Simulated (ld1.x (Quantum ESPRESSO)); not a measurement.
# Logarithmic derivatives: Gd (Z = 64), PAW

| Property | Result |
| --- | --- |
| Element | gadolinium |
| Generator | ld1.x (Quantum ESPRESSO) 7.5 |
| Type | PAW |
| Functional | LDA (PZ) |
| Relativity | fully relativistic |
| Frozen core | [Kr] 4d10 |
| Valence charge | 18 |
| Reference configuration | 4f7 5s2 5p6 5d1 6s2 6p0 |
| Partial waves | 5s (bound): rcut 1.75, rcutus 1.90 bohr; 6s (bound): rcut 1.75, rcutus 1.90 bohr; 5p (bound): rcut 2.05, rcutus 2.55 bohr; 6p (bound, empty): rcut 2.05, rcutus 2.55 bohr; 5d (bound): rcut 1.95, rcutus 2.60 bohr; 5d channel at 1.2 Ry: rcut 1.95, rcutus 2.60 bohr; 4f (bound): rcut 0.60, rcutus 0.75 bohr; 4f channel at 3.05 Ry: rcut 0.60, rcutus 0.75 bohr |
| Local potential | all-electron potential smoothed inside 2.05 bohr (lloc = -1) |
| Core correction | Bessel-smoothed model core, default radius (core density twice the valence density) |
| Augmentation charge | BESSEL, radius 0.55 bohr |

Open shells are filled in proportion to 2j + 1 (rel_dist='average').

The phase is arctan(r·u′/u) with u = r·R(r), unwrapped; energies in Ry, scanned from -6 to 5 Ry. A pole is an energy at which the radial function vanishes at the test radius. The pseudo phase is shifted by a multiple of π to meet the all-electron one at the reference energy, and phase errors are pseudo minus all-electron; the curves can meet again beyond the range given. Levels narrower than the energy grid can be missing from the lists of poles.

**Question.** For each channel, where are the poles, and over which energies does the pseudopotential scatter like the atom?

**Answer.**

```csv
channel,radius (bohr),reference energy (Ry),"poles, all-electron","poles, pseudo",unbroken range about the reference energy with phases within 0.05 rad,phase error 1 Ry above the reference energy (rad)
s,2.85,-0.31,"-3.60, 2.74","-3.60, 2.42",below 2.9,-0.008
p1/2,2.85,-0.12,"-2.10, 3.85","-3.47, -2.10, 3.40",-3.2 to 0.7,-0.073
p3/2,2.85,-0.10,"-1.71, 4.26","-1.71, 4.06",the whole range,-0.016
d3/2,2.85,-0.21,0.60,0.60,below 3.0,+0.000
d5/2,2.85,-0.19,0.67,0.67,below 3.0,+0.000
f5/2,2.85,-0.68,"-0.66, 3.54","-0.66, 3.54",the whole range,+0.000
f7/2,2.85,-0.63,"-0.60, 3.56","-0.60, 3.56",the whole range,+0.000
```

The ghost test of this file was not conclusive.

Phases in the f7/2 channel:

```csv
E (Ry),all-electron,pseudo
-6.00,1.434,1.434
-5.48,1.429,1.429
-4.96,1.422,1.422
-4.44,1.415,1.415
-3.92,1.406,1.406
-3.40,1.396,1.396
-2.88,1.383,1.383
-2.36,1.367,1.367
-1.84,1.346,1.346
-1.32,1.314,1.314
-0.80,1.214,1.214
-0.28,-1.851,-1.851
0.24,-1.954,-1.954
0.76,-2.131,-2.131
1.28,-2.651,-2.650
1.80,-3.874,-3.873
2.32,-4.408,-4.408
2.84,-4.589,-4.589
3.36,-4.684,-4.684
3.88,-4.752,-4.751
4.40,-4.814,-4.814
4.92,-4.891,-4.889
```

The run behind this took 5.1 s of wall time on one thread (processor not recorded).
